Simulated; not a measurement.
Values are calculated unless marked as measured or tabulated.
Correlation energies from several functionals, in hartree. Species: Fr [Rn] 7s1; Sn2+ [Kr] 4d10 5s2; Ne3+ [He] 2s2 2p3. Level of theory: non-relativistic Kohn-Sham, PBE, spin-polarised, spherical densities, point nucleus (a radial shooting solver on a logarithmic mesh with Libxc functionals). Every spin shell is full or empty, so the densities are truly spherical. Functionals are evaluated on that one density, not self-consistently.

functional       Fr     Sn2+      Ne3+
PW92        -9.0781  -4.6736  -0.51019
PZ          -9.0887  -4.6721  -0.50126
Wigner      -4.6666  -2.5802  -0.28115
Chachiyo    -8.9815  -4.6130  -0.49350
PBE         -5.3686  -2.5972  -0.19919
PBEsol      -6.0040  -2.9392  -0.24118
LYP         -4.7038  -2.4754  -0.22702
P86         -6.0369  -2.9440  -0.22237
PW91        -5.7561  -2.8085  -0.22531
OP (B88)    -4.6133  -2.4048  -0.22966
TPSS        -5.3647  -2.5999  -0.20467
Tao-Mo      -5.2494  -2.5108  -0.17266

Time and hardware: 3 timed runs behind this took 0.15 to 0.46 s of wall time each, on one thread (processor not recorded).
